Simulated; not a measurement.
The same ligand exchange along the group B, Ga, In.

Isolated molecules relaxed with PBE0-D4/def2-TZVP; ΔE leaves out vibrations. CCSD(T)/CBS is the MP2 limit (def2-TZVPP, def2-QZVPP) plus CCSD(T) − MP2 in def2-TZVPP, frozen cores. This one scheme is used for every species. Functionals use def2-TZVPP. B3LYP here is the variant with VWN-RPA as its local correlation; programs differ in this. Elements past krypton have def2 core potentials. For Ga, In outer-core shells are correlated without core-valence functions, which leaves a few kJ/mol of doubt a bond. Scalar relativity is left out up to krypton. One conformer a species, not always the lowest.

| reaction | CCSD(T)/CBS(def2) (kJ/mol) |
| --- | --- |
| `C=CB(C)Cl` + `N=C=O` → `CB(Cl)N=C=O` + `C=C` | ? |
| `C=[CH][Ga]([CH3])[Cl]` + `N=C=O` → `[CH3][Ga]([Cl])[N]=C=O` + `C=C` | -84 |
| `C=[CH][In]([CH3])[Cl]` + `N=C=O` → `[CH3][In]([Cl])[N]=C=O` + `C=C` | -80 |

(1) Fill in the missing values. (Estimate.)

Largest T1 diagnostic: 0.018, for `N=C=O`.

Answers

(1) The program gave: `C=CB(C)Cl` + `N=C=O` → `CB(Cl)N=C=O` + `C=C`: -81.9 kJ/mol.

Wall-clock times of runs on species here (4 to 11 atoms): PBE0-D4/def2-TZVPP single point (8 runs), 0.5 to 4.1 s each; CCSD(T)/def2-TZVPP single point (8 runs), 2.7 s to 4.8 min each. They ran on 2 to 4 threads of various AMD EPYC, Arm Neoverse and Intel Xeon processors (where recorded). Some hosts were shared with other jobs. The program was a development build.
